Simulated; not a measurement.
Input (PBE0/6-31G*):

Input:
```yaml
crystal:
  periodic: [false, false, false]
  atoms:
    - {symbol: N, position_ang: [-0.00000000, -0.00000000, -1.25788699]}
    - {symbol: C, position_ang: [-0.00000000, -0.00000000, -0.07148921]}
    - {symbol: O, position_ang: [0.00000000, 0.00000000, 1.15426802]}
basis:
  gaussian:
    orbitals: 6-31G*
hamiltonian:
  xc: {name: PBE0}
total_charge: -1
```

End of the output:

```
integrals: 0.01 GiB planned
486 factors; their error is unknown
mean field: 0.09 GiB planned
mean field evaluation 1: about -4566.4576 eV, gradient 3.7e1 eV
mean field evaluation 2: about -4553.1784 eV, gradient 8.7e1 eV
mean field evaluation 4: about -4569.3018 eV, gradient 4.7e0 eV
mean field evaluation 8: about -4569.3380 eV, gradient 1.1e-2 eV
mean field evaluation 16: about -4569.3464 eV, gradient 5.8e-5 eV
mean field -4569.34644619 eV, -167.9203846834 hartree, gradient 5.8e-5 eV, S^2 0.000000; 0 other end points of the search recorded, 0 dependent functions left out
reference -4569.34645578 eV, -167.9203850358 hartree; 11, 11 occupied and 34, 34 virtual orbitals, 486 factors
Total energy: -4569.34645578 eV, -167.9203850358 hartree
```
